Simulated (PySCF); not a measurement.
B(NH2Me)Me3, C₄H₁₄BN.
SMILES: `CN->B(C)(C)C`

The closed-shell ground state was solved at several levels (PySCF, density fitting, gas phase, non-relativistic). Isolated species at its PBE0-D3(BJ)/def2-SVP geometry, gas phase.

```tsv
level	basis functions	HOMO (eV)	LUMO (eV)	gap (eV)	dipole (D)
KT2/pcSseg-1	172	-6.12	-0.46	5.66	4.65
PBE0/pcSseg-1	172	-7.34	0.50	7.84	4.81
wB97X-D/def2-SVPD	232	-9.23	1.58	10.81	4.70
```

**Question.** What might B3LYP/pcJ-1 (302 basis functions) give for the same quantities?

**Answer.** HOMO -7.14 eV, LUMO 0.17 eV, gap 7.31 eV, dipole 4.80 D.

**Question.** Over all these levels, which gives the widest orbital gap and which the narrowest?

**Answer.** wB97X-D/def2-SVPD (range-separated hybrid) has the widest, 10.81 eV, and KT2/pcSseg-1 (GGA) the narrowest, 5.66 eV. Functional and basis both differ between the two, so the spread mixes both effects.

**Question.** How far do the dipole and the HOMO energy spread over the levels?

**Answer.** The dipole runs from 4.65 to 4.81 D (mean 4.74 D) and the HOMO from -9.23 to -6.12 eV.

Wall time of the runs with 20 atoms in the input: PBE0/pcSseg-1 NMR shielding, 38 s; KT2/pcSseg-1 NMR shielding, 45 s; TDDFT wB97X-D/def2-SVPD, 64 s; B3LYP/pcJ-1 indirect spin-spin coupling, 95 s. They ran on one thread of Intel Xeon Platinum 8259CL. The times give a sense of scale, and aren't a controlled comparison. The hosts were shared with other jobs.
